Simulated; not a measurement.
`C/C(Cl)=C\I` + H₂O → `C/C(Cl)=C\O` + HI at 500 K and 1 bar (formal hydrolysis of a C–I bond).

Gas-phase electronic energies from the program, PBE0-D4/def2-TZVP geometries. CCSD(T)/CBS is the MP2 limit (def2-TZVPP, def2-QZVPP) plus CCSD(T) − MP2 in def2-TZVPP, frozen cores. This one scheme is used for every species. Double bonds are as drawn, so ΔE can hold a change between cis and trans. def2 core potentials past Kr. For I outer-core shells are correlated without core-valence functions, which leaves a few kJ/mol of doubt a bond. One conformer a species, not always the lowest.

```csv
species,CCSD(T)/CBS energy (Eh),H − E (kJ/mol),S (J/(mol·K))
`C/C(Cl)=C\I`,-873.76336,200.8,401.8
H₂O,-76.37941,73.2,206.3
`C/C(Cl)=C\O`,-652.09230,240.4,379.6
HI,-298.03592,28.6,221.6
```

H − E and S are ideal-gas, rigid-rotor, harmonic terms from PBE0-D4/def2-TZVP, for one conformer and one mirror image of each species. 1 Eh = 2625.50 kJ/mol, R = 8.31446 J/(mol·K).

**Question.** By hand: ΔE, ΔH, ΔS and ΔG.

**Answer.** ΔE = (-652.09230) + (-298.03592) − (-873.76336) − (-76.37941) = 0.01455 Eh = 38.2 kJ/mol. Δ(H − E) = 240.4 + 28.6 − 200.8 − 73.2 = -5.0, so ΔH = 33.2 kJ/mol. ΔS = 379.6 + 221.6 − 401.8 − 206.3 = -6.9 J/(mol·K). ΔG = 33.2 − 500 × (-6.9)/1000 = 36.7 kJ/mol.

**Question.** By hand: the equilibrium constant, and the temperature at which ΔG would vanish if ΔH and ΔS stayed fixed.

**Answer.** log₁₀ K = −ΔG/(RT ln 10) = -3.8. ΔH and −TΔS have one sign here, so there is no such temperature.

The number of gas molecules stays the same, so ΔS is small and ΔH decides. A doubt of 5 kJ/mol in ΔE shifts log₁₀ K by 0.5 here. Other conformers and mirror images would add mixing entropy, several J/(mol·K) or more a flexible species. These are equilibria of isolated gas molecules and say nothing of rates. Largest T1 diagnostic: 0.011 (customary marks: 0.02 for closed shells, 0.045 for open ones).

ΔS is within the doubt of such terms, so its sign, and with it that verdict, could turn.

Wall-clock times of runs on species here (2 to 10 atoms): PBE0-D4/def2-TZVPP single point (4 runs), 0.2 to 2.3 s each on 2 to 4 threads; PBE0-D4/def2-TZVP relaxation (4 runs), 0.8 to 18 s each on 2 to 4 threads; MP2/def2-QZVPP single point (2 runs), 14 to 19 s each on 4 threads; PBE0-D4/def2-TZVP vibrational analysis (4 runs), 0.8 s to 2 min each on 2 to 4 threads. They ran on Intel Xeon 6975P-C or Intel Xeon Platinum 8259CL (where recorded). Some hosts were shared, so the times are rough. The program was a development build.
